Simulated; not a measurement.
Cd I, 48 electrons, occupied as [Kr] 4d10 5s2 (the NIST ground configuration). Method: Dirac Kohn-Sham, PBEsol, spin-unpolarised, spherical densities, finite nucleus; Fermi nuclear charge, rms radius 4.6087 fm; computed with a radial shooting solver on a logarithmic mesh with Libxc functionals.

Normalised radial functions P(r) = r R(r) (large component), r in bohr:

r	4s1/2	4d3/2	4d5/2
0.001615	0.0749	0.0000	0.0000
0.002171	0.0960	0.0000	0.0000
0.002896	0.1211	0.0000	0.0000
0.003863	0.1508	0.0001	0.0001
0.005152	0.1842	0.0002	0.0001
0.006871	0.2195	0.0004	0.0003
0.009238	0.2529	0.0009	0.0007
0.01232	0.2747	0.0020	0.0017
0.01643	0.2739	0.0042	0.0037
0.02192	0.2348	0.0089	0.0080
0.02947	0.1379	0.0188	0.0173
0.03931	-0.0186	0.0377	0.0351
0.05242	-0.2178	0.0724	0.0684
0.06992	-0.3981	0.1312	0.1253
0.09326	-0.4532	0.2204	0.2126
0.1254	-0.2679	0.3382	0.3290
0.1672	0.1471	0.4463	0.4378
0.223	0.5811	0.4824	0.4781
0.2975	0.6691	0.3662	0.3696
0.4	0.1695	0.0465	0.0592
0.5335	-0.6452	-0.3918	-0.3732
0.7115	-1.2000	-0.7814	-0.7639
0.949	-1.1396	-0.9464	-0.9367
1.266	-0.6828	-0.8526	-0.8530
1.702	-0.2564	-0.6054	-0.6134
2.27	-0.0610	-0.3553	-0.3655
3.027	-0.0082	-0.1700	-0.1784
4.037	-0.0005	-0.0633	-0.0682
5.428	0.0000	-0.0163	-0.0182
7.24	0.0000	-0.0028	-0.0033
9.656	0.0000	-0.0003	-0.0003

4s1/2: eigenvalue -105.74 eV, 3 radial nodes at r = 0.0382, 0.153, 0.426 bohr, <r> = 0.879 bohr, 90 % of the charge inside 1.28 bohr. 4d3/2: eigenvalue -12.150 eV, 1 radial node at r = 0.413 bohr, <r> = 1.28 bohr, 90 % of the charge inside 2.05 bohr. 4d5/2: eigenvalue -11.452 eV, 1 radial node at r = 0.417 bohr, <r> = 1.30 bohr, 90 % of the charge inside 2.09 bohr.

The calculation behind this took 0.11 s of wall time on one thread (processor not recorded).
